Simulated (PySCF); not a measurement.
H$_{3}$F$_{3}$InN (SMILES N.[F][In]([F])[F]), singlet, at a GFN2-xTB geometry (such geometries of metal compounds can be far from the true shape) (core potentials on In). Base run: DF-R2SCAN/def2-SV(P) in PySCF.

Here is a job for PySCF.
```python
from pyscf import gto, scf, dft

mol = gto.Mole()
mol.atom = '''
    In   -0.02005362    0.13276182    0.17556089
    F     1.90108843    0.39279441    0.41405016
    F    -0.94912705   -1.18319077    1.28026546
    F    -1.05875624    1.49741502   -0.75937191
    N     0.18513249   -1.22564065   -1.62075642
    H    -0.31038702   -0.82031889   -2.41148338
    H    -0.21104212   -2.13734972   -1.40417687
    H     1.16928261   -1.33134370   -1.85602193
'''
mol.basis = 'def2-sv(p)'
mol.ecp = {'In': 'def2-sv(p)'}
mol.verbose = 4
mol.max_memory = 1800
mol.build()

mf = dft.RKS(mol)
mf.xc = 'r2scan'
mf = mf.density_fit(auxbasis='def2-universal-jkfit')
mf.kernel()
```

The job was repeated with other settings on one machine. Differences are taken from the largest basis of the def2 family in the series, which isn't the basis-set limit (def2-QZVPP: -8.602 eV). The cheapest run took roughly 14 core-seconds.

```csv
setting,basis functions,"cost, times the cheapest (rough)",difference in HOMO energy (eV)
def2-SVP,97,1,0.457
def2-SV(P),88,1,0.464
def2-TZVP,192,4,0.062
def2-TZVPP,216,4,0.056
def2-QZVPP,400,7,reference
```

Times come from a shared machine, hold the start-up and are rough.
